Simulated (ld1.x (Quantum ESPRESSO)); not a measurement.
# Building the TM potential for Au (PBEsol, scalar-relativistic).

- Element: Au (Z = 79)
- Generator: ld1.x (Quantum ESPRESSO) 7.5
- Type: norm-conserving Troullier–Martins (Kleinman–Bylander form)
- Functional: PBEsol
- Relativity: scalar-relativistic
- Frozen core: [Xe] 4f14
- Valence charge: 11
- Reference configuration: 5d9 6s2 6p0
- Partial waves: 6s (bound): rc 1.95 bohr; 6p (bound, empty): rc 3.20 bohr; 5d (bound): rc 2.05 bohr
- Local potential: all-electron potential smoothed inside 2.00 bohr (lloc = -1)
- Core correction: Bessel-smoothed model core inside 1.65 bohr

Question: Estimate the cutoffs (Ry, on a coarse ladder) from which the occupation-weighted sum of valence levels, in a spherical-Bessel basis at the reference potential, stays within 10 and 1 mRy of its value at 400 Ry.

Answer: 45 Ry and 70 Ry.

Question: What does a ghost test show?

Answer: Ghost state, extra bound levels that the all-electron valence spectrum of the same l lacks: s at -19.3 eV. A true bound ghost makes a file unfit for plane-wave use. The logarithmic derivative shows an extra or strongly shifted pseudo pole above the reference energy (p near 1.64 Ry).

Question: Which valence shell sets the plane-wave cutoff?

Answer: 5d: its level needs 45 Ry to come within 1 mRy, against 35 Ry for 6s.

Question: Tests: 5d10 6s1 6p0; 5d10 6s0 6p0; 5d9 6s0 6p0; 5d10 6s0 6p1; 5d7 6s0 6p0; 5d8 6s0 6p0; 5d9 6s1 6p1. Which has the largest error in its energy relative to the reference configuration, and how large is it?

Answer: 5d7 6s0 6p0, with -325 meV (all-electron minus pseudo) on +110.65 eV.

The calculation behind this took 1.9 s on one thread (processor not recorded).
